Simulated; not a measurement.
Consider the formal exchange of groups at the Si–O bond: `C[Si]1(O)[BH][AlH]1` + SiH₄ → `C[Si]1([SiH3])[BH][AlH]1` + H₂O.

Gas-phase electronic energies from the program, PBE0-D4/def2-TZVP geometries. CCSD(T)/CBS is the MP2 limit (def2-TZVPP, def2-QZVPP) plus CCSD(T) − MP2 in def2-TZVPP, frozen cores. This one scheme is used for every species. Each species was taken in one conformer, which may not be the lowest. Close contacts that the SMILES don't draw, and that count in the energies: H···Al 1.90 Å in `C[Si]1([SiH3])[BH][AlH]1`.

```
                   species  CCSD(T)/CBS(def2) energy (Eh)
     `C[Si]1(O)[BH][AlH]1`                     -672.70949
                      SiH₄                     -291.46306
`C[Si]1([SiH3])[BH][AlH]1`                     -887.77439
                       H₂O                      -76.37941
```

Q: Work out ΔE.

A: ΔE = (-887.77439) + (-76.37941) − (-672.70949) − (-291.46306) = 0.01875 Eh = +0.51 eV.

Q: What do rigid-rotor, harmonic-oscillator terms from PBE0-D4/def2-TZVP frequencies (298.15 K, 1 bar) make of the CCSD(T)/CBS value? (An estimate is asked.)

A: The calculation gave: ΔZPE = +0.06 eV, ΔH = +0.58 eV, ΔS = -3 J/(mol·K), ΔG = +0.59 eV. Modes under 50 cm⁻¹ make the entropy rough.

Largest T1 diagnostic among the species: 0.016.

At CCSD(T), def2-SVP lies +0.04 eV from the extrapolated value and def2-TZVPP +0.05 eV. The D4 term adds −0.07 eV with B3LYP and −0.04 eV with PBE0; it sums over pairs of atoms, weighted by their polarisabilities, and B3LYP, whose exchange is more repulsive, gets the larger term.

B3LYP here is the variant with VWN-RPA as its local correlation; programs differ in this.

Wall times of runs on species here (3 to 13 atoms): CCSD(T)/def2-SVP single point (4 runs), 0.15 to 4.8 s each on 2 to 4 threads; CCSD(T)/def2-QZVPP single point (2 runs), 1.4 to 12 s each on 2 threads; MP2/def2-QZVPP single point (2 runs), 24 to 39 s each on 4 threads; PBE0-D4/def2-TZVP vibrational analysis (4 runs), 0.8 s to 3.8 min each on 2 to 4 threads. They ran on Arm Neoverse V1 or Arm Neoverse V2 (where recorded). Some hosts were shared, so the times are rough. The program was a development build.
